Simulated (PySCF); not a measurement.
Isomers C$_{6}$H$_{10}$N$_{2}$:

A. `Cn1ncc(C)c1C`
B. SMILES CCc1cc(C)[nH]n1
C. SMILES C(=C)N1C[C@H](C)C=N1

Spectrum 1. $^{1}$H NMR (400 MHz, computed): δ 7.15 (m, 1H), 6.16 (d, 1H), 3.93 (m, 1H), 3.68 (m, 1H), 3.56 (m, 1H), 3.19 (m, 1H), 2.99 (m, 1H), 1.18 (d, 3H). $^{13}$C{$^{1}$H} NMR (computed): δ 141.7 (CH), 141.5 (CH), 82.0 (CH2), 53.7 (CH2), 44.0 (CH), 22.1 (CH3).

Spectrum 2. $^{1}$H NMR (400 MHz, computed): δ 7.17 (s, 1H), 3.84 (s, 3H), 2.29 (s, 3H), 2.18 (s, 3H). $^{13}$C{$^{1}$H} NMR (computed): δ 141.1 (CH), 137.8 (C), 119.1 (C), 38.0 (CH3), 11.4 (CH3), 11.2 (CH3).

Spectrum 3. $^{1}$H NMR (400 MHz, computed): δ 8.81 (br s, 1H), 5.97 (s, 1H), 2.68 (q, 2H), 2.40 (s, 3H), 1.20 (t, 3H). $^{13}$C{$^{1}$H} NMR (computed): δ 159.3 (C), 142.1 (C), 107.9 (CH), 26.6 (CH2), 19.7 (CH3), 12.6 (CH3).

Fast rotation and ring inversion assumed for equivalent nuclei, no relativistic terms, single conformer, gas phase. GFN2-xTB structure; NMR shieldings at PBE0/pcSseg-1/GIAO; PySCF 2.14.0 with density-fitted response routines.

References, each an isolated molecule treated in the same way: TMS for $^{1}$H (31.72 ppm), $^{13}$C (186.93 ppm). Where no couplings were computed, multiplicities follow the n + 1 count of equivalent neighbours, and m marks all less simple cases (inequivalent or close neighbours, rings, F or P nearby). Shifts are as computed. Against solution values, carbons near 30 ppm lie about +3 ppm off and those near 130 ppm about +5 ppm. Of 1211 compounds with measured shifts, 218 miss one by over three times the rms of a fit or turn the order of signals round; such compounds aren't used in these exercises. OH and NH positions are gas-phase values without hydrogen bonding to other molecules.

**Question.** Match each spectrum to its structure.

**Answer.** 1–C, 2–A, 3–B.

- Spectrum 1 (C): 6 $^{13}$C signals; δC 141.7 is an alkene carbon bearing nitrogen; δC 82.0 is a β carbon of an enol-ether or enamine type C=C.
- Spectrum 2 (A): 6 $^{13}$C signals; δC 141.1 is an aromatic CH next to a ring nitrogen; δC 38.0 is a methyl carbon bonded to N.
- Spectrum 3 (B): 6 $^{13}$C signals; δC 26.6 is an sp3 CH2 on an aromatic ring; δC 19.7 is a methyl carbon.

Run times: 3 timed runs behind this (PBE0/pcSseg-1 NMR shielding; inputs of 18 atoms) needed 35 to 83 s of wall time each, on one thread of Intel Xeon Platinum 8488C (where recorded). Some hosts were shared, so the times are rough.
